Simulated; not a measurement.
Two members of one family (Series Nb(CH2)X3), computed with an electronic-structure code in the gas phase; def2 core potentials for Nb, no spin–orbit coupling. Binding counts from free atoms in the multiplicity of their measured ground term, without zero-point energy. Names give formal oxidation states. A dash marks a value that wasn't run or was left out as unsound. The structures are stationary points that may keep the symmetry of their start. Remarks come from the PBE and PBE0 runs and from stability tests at other levels; not every state was tested.

First: Nb(CH2)Cl3 (singlet, charge 0, PBE-D4/def2-SVP geometry).

```xyz
7

Nb   -0.393    0.585   -0.129
C     0.580   -1.036    0.065
H     1.601   -1.173   -0.348
H     0.198   -1.891    0.661
Cl   -2.605    0.056    0.097
Cl    0.376    1.591   -2.033
Cl    0.243    1.867    1.687
```

```json
{"level": "PBE-D4/def2-SVP", "HOMO (eV)": "-5.97", "LUMO (eV)": "-4.04", "gap (eV)": "1.94", "vertical triplet (eV)": "–", "binding per atom (eV)": "4.05"}
{"level": "r2SCAN-D4/def2-TZVP", "HOMO (eV)": "-6.30", "LUMO (eV)": "-4.07", "gap (eV)": "2.23", "vertical triplet (eV)": "1.64", "binding per atom (eV)": "3.88"}
{"level": "PBE0-D4/def2-SVP", "HOMO (eV)": "-7.22", "LUMO (eV)": "-3.29", "gap (eV)": "3.92", "vertical triplet (eV)": "–", "binding per atom (eV)": "3.86"}
{"level": "PBE0-D4/def2-TZVP", "HOMO (eV)": "-7.23", "LUMO (eV)": "-3.34", "gap (eV)": "3.89", "vertical triplet (eV)": "1.54", "binding per atom (eV)": "3.83"}
{"level": "PBE0-D4/def2-TZVPD", "HOMO (eV)": "-7.24", "LUMO (eV)": "-3.36", "gap (eV)": "3.88", "vertical triplet (eV)": "–", "binding per atom (eV)": "3.83"}
```

Metal–donor distances: 1 × C 1.90 Å, 3 × Cl 2.29 to 2.31 Å. Remarks: restricted SCF unstable in HF.

Second: Nb(CH2)(SMe)3 (singlet, charge 0, PBE-D4/def2-SVP geometry).

```xyz
19

Nb    0.5528    0.5245   -0.1161
C    -0.1945    2.0334   -0.9977
H     0.0147    1.5612   -2.0049
H    -0.6553    3.0331   -1.0547
S     2.5517    0.0050   -1.2568
C     2.9523   -1.5521   -0.3511
H     2.4733   -1.5880    0.6492
H     4.0507   -1.5882   -0.2085
H     2.6236   -2.4236   -0.9486
S    -1.0211   -1.2159   -0.3776
C    -2.2780   -0.8466   -1.6621
H    -2.6835    0.1719   -1.5186
H    -3.0899   -1.5940   -1.5745
H    -1.8195   -0.9296   -2.6660
S     0.8875    0.8031    2.2102
C    -0.8384    0.8878    2.8605
H    -1.3251    1.8313    2.5496
H    -0.7699    0.8628    3.9648
H    -1.4314    0.0241    2.5028
```

Q: Estimate the same table for the second.

A: 
```
              level  HOMO (eV)  LUMO (eV)  gap (eV)  vertical triplet (eV)  binding per atom (eV)
    PBE-D4/def2-SVP      -5.63      -2.72      2.91                      –                   3.98
r2SCAN-D4/def2-TZVP      -5.87      -2.75      3.12                   2.39                   3.88
   PBE0-D4/def2-SVP      -6.80      -2.06      4.74                      –                   3.88
  PBE0-D4/def2-TZVP      -6.79      -2.11      4.67                   2.34                   3.87
 PBE0-D4/def2-TZVPD      -6.80      -2.14      4.66                      –                   3.87
```

Metal–donor distances: 1 × C 1.90 Å, 3 × S 2.36 to 2.37 Å. Remarks: restricted SCF unstable in HF.

Wall-clock times with 7 to 19 atoms in the input: PBE-D4/def2-SVP single point (2 runs), 0.75 to 6.5 s each on 2 to 4 threads, plus one NVIDIA H100 GPU for one of the runs; PBE0-D4/def2-SVP single point (2 runs), 1.2 to 6.5 s each on 2 to 4 threads, plus one NVIDIA H100 GPU for one of the runs; r2SCAN-D4/def2-TZVP single point (5 runs), 3 to 13 s each on 2 to 4 threads, plus one NVIDIA H100 GPU for 2 of the runs; PBE0-D4/def2-TZVP single point (6 runs), 2.2 to 12 s each on 2 to 4 threads, plus one NVIDIA H100 GPU for 3 of the runs; PBE0-D4/def2-TZVPD single point (4 runs), 2.9 to 23 s each on 2 to 4 threads, plus one NVIDIA H100 GPU for 2 of the runs; PBE-D4/def2-SVP relaxation (2 runs), 6.5 to 30 s each on 2 to 4 threads, plus one NVIDIA H100 GPU for one of the runs. They ran on 2 to 4 threads of AMD EPYC 7R13 or Intel Xeon Platinum 8488C, plus one NVIDIA H100 GPU for 10 of the runs. This isn't a like-for-like benchmark. The hosts and some GPUs were shared, and the program was a development build.
